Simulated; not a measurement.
Isolated molecules relaxed with PBE0-D4/def2-TZVP; ΔE leaves out vibrations. CBS: MP2 limit from def2 TZ/QZ plus the TZ coupled-cluster correction, frozen cores. DFT in def2-TZVPP. Each species was taken in one conformer, which may not be the lowest.

Consider the formal exchange of groups at the Si–Si bond: `[SiH3][SiH]1BO1` + `B[SiH2]C` → `B[SiH2]C[SiH3]` + `B1O[SiH2]1`.

`[SiH3][SiH]1BO1`:

```xyz
9

Si    0.323   -1.393   -0.818
Si   -0.385    0.178    0.752
B    -0.533    2.055    0.441
O     0.670    1.597    0.795
H    -0.741   -2.422   -0.969
H     0.542   -0.717   -2.123
H     1.580   -2.065   -0.391
H    -0.532   -0.382    2.121
H    -0.923    3.151    0.192
```

`B[SiH2]C`:

Cartesian coordinates in Å:
```
B 1.629 0.053 0.888
Si -0.013 -0.672 -0.016
C -1.231 0.605 -0.653
H 1.875 1.221 0.983
H 2.425 -0.708 1.357
H -0.699 -1.591 0.942
H 0.462 -1.525 -1.150
H -0.754 1.265 -1.381
H -2.087 0.128 -1.136
H -1.606 1.224 0.166
```

`B[SiH2]C[SiH3]`:

Z-matrix (Å, degrees):
```
Si
C 1 1.879
B 1 2.009 2 116.1
H 1 1.497 2 109.2 3 -119.2
H 1 1.493 2 109.2 3 124.8
Si 2 1.871 1 114.3 3 176.2
H 2 1.095 1 108.7 3 54.2
H 2 1.095 1 108.8 3 -61.8
H 3 1.197 1 119.6 2 170.9
H 3 1.197 1 123.2 2 -10.9
H 6 1.488 2 110.1 1 -60.6
H 6 1.489 2 111.4 1 179.2
H 6 1.488 2 110.3 1 59.0
```

`B1O[SiH2]1`:

```xyz
6

B    -0.519   -0.392    0.951
O     0.601   -0.875    0.398
Si    0.108    0.460   -0.625
H    -1.126   -0.724    1.919
H    -0.196    0.000   -2.000
H     1.132    1.530   -0.644
```

CCSD(T)/CBS gives +1.6 kJ/mol.

Problem. Another level gave +9.6 kJ/mol. Which?
A. r2SCAN/def2-TZVPP
B. B2PLYP/def2-TZVPP
C. PBE/def2-TZVPP
D. ωB97M-V/def2-TZVPP

Solution. A. r2SCAN 9.6, ωB97M-V -1.9, B2PLYP 3.9, PBE 18.4 kJ/mol.

Largest T1 diagnostic among the species: 0.017.

From PBE to PBE0 (25 % exact exchange), in def2-TZVPP and without D4, ΔE moves by −5.2 kJ/mol.

CCSD(T)/CBS has its own doubt, a few kJ/mol and more with outer-core shells, so smaller differences from it don't rank the levels.

Wall times of runs on species here (6 to 13 atoms): PBE0-D4/def2-TZVPP single point (4 runs), 1.5 to 3.3 s each on 2 to 4 threads; B97M-V/def2-TZVPP single point (3 runs), 6 to 13 s each on 2 threads; wB97M-V/def2-TZVPP single point (4 runs), 6 to 13 s each on 2 to 4 threads; PBE0-D4/def2-TZVP relaxation (4 runs), 12 to 43 s each on 2 to 4 threads; CCSD(T)/def2-TZVPP single point (4 runs), 11 s to 1.7 min each on 2 to 4 threads; PBE0-D4/def2-TZVP vibrational analysis (3 runs), 34 s to 1.8 min each on 2 threads. They ran on Arm Neoverse V1 or Arm Neoverse V2. The hosts were shared, and the program was a development build.
